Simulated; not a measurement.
Input (B3LYP-D3(BJ)/def2-TZVP):

Input:
```yaml
crystal:
  periodic: [false, false, false]
  atoms:
    - {symbol: B, position_ang: [0.14031507, 0.26049493, 0.10885994]}
    - {symbol: H, position_ang: [-1.06034040, 0.09563088, 0.10974541]}
    - {symbol: H, position_ang: [0.20041445, -0.80349268, 0.68562150]}
    - {symbol: H, position_ang: [0.72682143, 0.44262389, -0.88996318]}
basis:
  gaussian:
    orbitals: def2-TZVP
hamiltonian:
  xc: b3lyp
  dispersion: d3bj
magnetization: {spin_polarized: true, initial_magnetization: 2}
relax: {f_tol: 0.002, max_steps: 150}
```

End of the output:

```
reference -720.66988917 eV, -26.4841299394 hartree; 5, 3 occupied and 44, 46 virtual orbitals, 301 factors
relax step   8: F+E_penalty+E_count = -720.70859092 eV  Δ(F+E_penalty+E_count) = -4.832e-7 eV  max|allowed force component| = 1.841e-4 eV/Å  Δτ_max = 0.0001 Å  (16 SCF iters, accepted)
integrals: 0.00 GiB planned
301 factors; their error is unknown
mean field: 0.09 GiB planned
mean field evaluation 64: about -720.6668 eV, gradient 7.7e-1 eV
mean field -720.66968917 eV, -26.4841225896 hartree, gradient 4.2e-5 eV, S^2 2.002476; 1 other end points of the search recorded, 0 dependent functions left out
the calculation of the forces begins
reference -720.66988917 eV, -26.4841299394 hartree; 5, 3 occupied and 44, 46 virtual orbitals, 301 factors
Total energy: -720.70879092 eV, -26.4855595523 hartree
Atom 0 at     0.240925     0.407586     0.118365 Å, force     0.000114     0.000039    -0.000184 eV/Å
Atom 1 at    -0.918334    -0.121822     0.227292 Å, force    -0.000045    -0.000002    -0.000002 eV/Å
Atom 2 at    -0.066199    -0.729669     0.616700 Å, force    -0.000015    -0.000069     0.000065 eV/Å
Atom 3 at     0.750819     0.439163    -0.948094 Å, force    -0.000054     0.000031     0.000121 eV/Å
Dipole moment:    -0.185977    -0.244343     0.025560 e Å
```
